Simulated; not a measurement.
Reactions of `CC(O)=C(C)Cl`.

Program: an electronic-structure code. Geometries: PBE0-D4/def2-TZVP. ΔE: electronic, gas phase. CCSD(T)/CBS is the MP2 limit (def2-TZVPP, def2-QZVPP) plus CCSD(T) − MP2 in def2-TZVPP, frozen cores. This one scheme is used for every species. Double bonds are as drawn, so ΔE can hold a change between cis and trans. Functionals use def2-TZVPP. For Ge outer-core shells are correlated without core-valence functions, which leaves a few kJ/mol of doubt a bond. Scalar relativity is left out up to krypton. One conformer a species, not always the lowest.

| reaction | HF/CBS(def2) (eV) | r2SCAN-D4 (eV) | CCSD(T)/CBS(def2) (eV) |
| --- | --- | --- | --- |
| `C/C(O)=C(\C)Cl` + `C=C(C)C(=O)O` → `C=C(C)C(=O)OC` + `C/C(Cl)=C\O` | 0.66 | 0.81 | 0.80 |
| `C/C(O)=C(\C)Cl` + `S[SiH2][GeH3]` → `CS[SiH2][GeH3]` + `C/C(O)=C/Cl` | 0.17 | 0.21 | 0.22 |
| `C/C(O)=C(\C)Cl` + `OB(Cl)Cl` → `COB(Cl)Cl` + `C/C(O)=C/Cl` | 0.44 | 0.61 | 0.63 |
| `C/C(O)=C(\C)Cl` + `C[S][AlH][F]` → `C[S][Al]([CH3])[F]` + `C/C(Cl)=C\O` | -0.12 | -0.13 | -0.12 |

Largest T1 diagnostic: 0.014, for `C=C(C)C(=O)O`.

Wall-clock times of runs on species here: PBE0-D4/def2-TZVP vibrational analysis (9 runs), 54 s to 4.4 min each. They ran on 2 to 4 threads of various AMD EPYC, Arm Neoverse and Intel Xeon processors (where recorded). Some shared hosts; development build.
